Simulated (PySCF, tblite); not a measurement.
Isomers of CH12OSi4. Level: GFN2-xTB in tblite, geometry and Hessian alike; calculated harmonic values, unscaled, isolated species. This tight-binding method is rough: wavenumbers can miss measured ones by several per cent, in bad cases by 10 to 20. Modes of hydrogen on silicon can be 10 to 20 % off. One conformer each.

Electronic energies: PBE0/pcSseg-1 single points on the GFN2-xTB geometries (PySCF, gas phase).

```
                      SMILES  electronic energy, lowest = 0 (kJ/mol)
 CO[SiH2][SiH]([SiH3])[SiH3]                                   149.7
[SiH3]C[Si@H]([SiH3])O[SiH3]                                     5.8
[SiH3]O[SiH2]C([SiH3])[SiH3]                                     0.0
  [SiH3]C[SiH2][SiH2]O[SiH3]                                    26.1
```

Task: How do GFN2-xTB zero-point energies change the relative energies?

Result: 
```json
{"SMILES": "[SiH3]O[SiH2]C([SiH3])[SiH3]", "ZPE (kJ/mol)": "287.0", "of it from modes above 1550 cm⁻¹": "164.8", "electronic (kJ/mol)": "0.0", "with ZPE, lowest = 0 (kJ/mol)": "0.0", "lowest mode (cm⁻¹)": "47", "rings": "0"}
{"SMILES": "[SiH3]C[Si@H]([SiH3])O[SiH3]", "ZPE (kJ/mol)": "291.3", "of it from modes above 1550 cm⁻¹": "168.7", "electronic (kJ/mol)": "5.8", "with ZPE, lowest = 0 (kJ/mol)": "10.1", "lowest mode (cm⁻¹)": "30", "rings": "0"}
{"SMILES": "[SiH3]C[SiH2][SiH2]O[SiH3]", "ZPE (kJ/mol)": "291.8", "of it from modes above 1550 cm⁻¹": "168.0", "electronic (kJ/mol)": "26.1", "with ZPE, lowest = 0 (kJ/mol)": "30.8", "lowest mode (cm⁻¹)": "13i", "rings": "0"}
{"SMILES": "CO[SiH2][SiH]([SiH3])[SiH3]", "ZPE (kJ/mol)": "297.2", "of it from modes above 1550 cm⁻¹": "170.5", "electronic (kJ/mol)": "149.7", "with ZPE, lowest = 0 (kJ/mol)": "159.9", "lowest mode (cm⁻¹)": "13", "rings": "0"}
```

The zero-point energies span 10.2 kJ/mol, from `[SiH3]O[SiH2]C([SiH3])[SiH3]` to `CO[SiH2][SiH]([SiH3])[SiH3]`. Slightly imaginary modes are left out of the zero-point energy: `[SiH3]C[SiH2][SiH2]O[SiH3]` 12.6i cm⁻¹. The order is unchanged.

Task: And how do the electronic energies of GFN2-xTB itself compare?

Result: `[SiH3]O[SiH2]C([SiH3])[SiH3]` 0.0; `[SiH3]C[Si@H]([SiH3])O[SiH3]` 28.7; `[SiH3]C[SiH2][SiH2]O[SiH3]` 28.4; `CO[SiH2][SiH]([SiH3])[SiH3]` 250.7 kJ/mol, lowest = 0. Against the energies above, taken from the same isomer `[SiH3]O[SiH2]C([SiH3])[SiH3]`, the largest difference is 101.0 kJ/mol.

Wall time of the runs with 18 atoms in the input: PBE0/pcSseg-1 NMR shielding in PySCF (4 runs), 40 s to 1.9 min each. They ran on one thread of Intel Xeon Platinum 8259CL or Intel Xeon at 2.5 GHz. The times give a sense of scale. The hosts were shared with other jobs.
